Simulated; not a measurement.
Values are calculated unless marked as measured or tabulated.
Mn, configuration [Ar] 3d5 4s2. Code: a radial shooting solver on a logarithmic mesh with Libxc functionals. Model: scalar-relativistic Kohn-Sham, PBE, spin-polarised, spherical densities, point nucleus; open shells are filled with parallel spins first.

Normalised radial functions P(r) = r R(r), r in bohr:

| r | 3s down | 3p up | 3p down |
|---|---|---|---|
| 0.002008 | 0.0564 | 0.0008 | 0.0008 |
| 0.002636 | 0.0725 | 0.0014 | 0.0013 |
| 0.003459 | 0.0927 | 0.0022 | 0.0022 |
| 0.004577 | 0.1186 | 0.0038 | 0.0038 |
| 0.006008 | 0.1493 | 0.0063 | 0.0063 |
| 0.007886 | 0.1856 | 0.0105 | 0.0104 |
| 0.01035 | 0.2269 | 0.0174 | 0.0172 |
| 0.0137 | 0.2726 | 0.0289 | 0.0286 |
| 0.01798 | 0.3155 | 0.0468 | 0.0464 |
| 0.0236 | 0.3491 | 0.0746 | 0.0740 |
| 0.03097 | 0.3609 | 0.1166 | 0.1157 |
| 0.04065 | 0.3346 | 0.1773 | 0.1759 |
| 0.05379 | 0.2476 | 0.2626 | 0.2605 |
| 0.0706 | 0.0908 | 0.3659 | 0.3629 |
| 0.09267 | -0.1337 | 0.4770 | 0.4730 |
| 0.1216 | -0.3885 | 0.5668 | 0.5618 |
| 0.1609 | -0.5945 | 0.5851 | 0.5794 |
| 0.2113 | -0.6202 | 0.4696 | 0.4639 |
| 0.2773 | -0.3765 | 0.1814 | 0.1768 |
| 0.364 | 0.1271 | -0.2569 | -0.2586 |
| 0.4777 | 0.7209 | -0.7313 | -0.7283 |
| 0.6321 | 1.1432 | -1.0710 | -1.0656 |
| 0.8297 | 1.1716 | -1.1148 | -1.1111 |
| 1.089 | 0.8716 | -0.8906 | -0.8906 |
| 1.429 | 0.4766 | -0.5498 | -0.5550 |
| 1.891 | 0.1812 | -0.2498 | -0.2584 |
| 2.483 | 0.0478 | -0.0835 | -0.0902 |
| 3.259 | 0.0078 | -0.0187 | -0.0217 |
| 4.277 | 0.0007 | -0.0025 | -0.0032 |
| 5.614 | 0.0000 | -0.0002 | -0.0003 |
| 7.428 | 0.0000 | 0.0000 | 0.0000 |
| 9.751 | 0.0000 | 0.0000 | 0.0000 |

3s down: eigenvalue -82.224 eV, 2 radial nodes at r = 0.0795, 0.343 bohr, <r> = 0.854 bohr, 90 % of the charge inside 1.28 bohr. 3p up: eigenvalue -56.071 eV, 1 radial node at r = 0.313 bohr, <r> = 0.903 bohr, 90 % of the charge inside 1.39 bohr. 3p down: eigenvalue -51.032 eV, 1 radial node at r = 0.312 bohr, <r> = 0.910 bohr, 90 % of the charge inside 1.41 bohr.

Time and hardware: the run behind this needed 0.17 s (wall time) on one thread (processor not recorded).
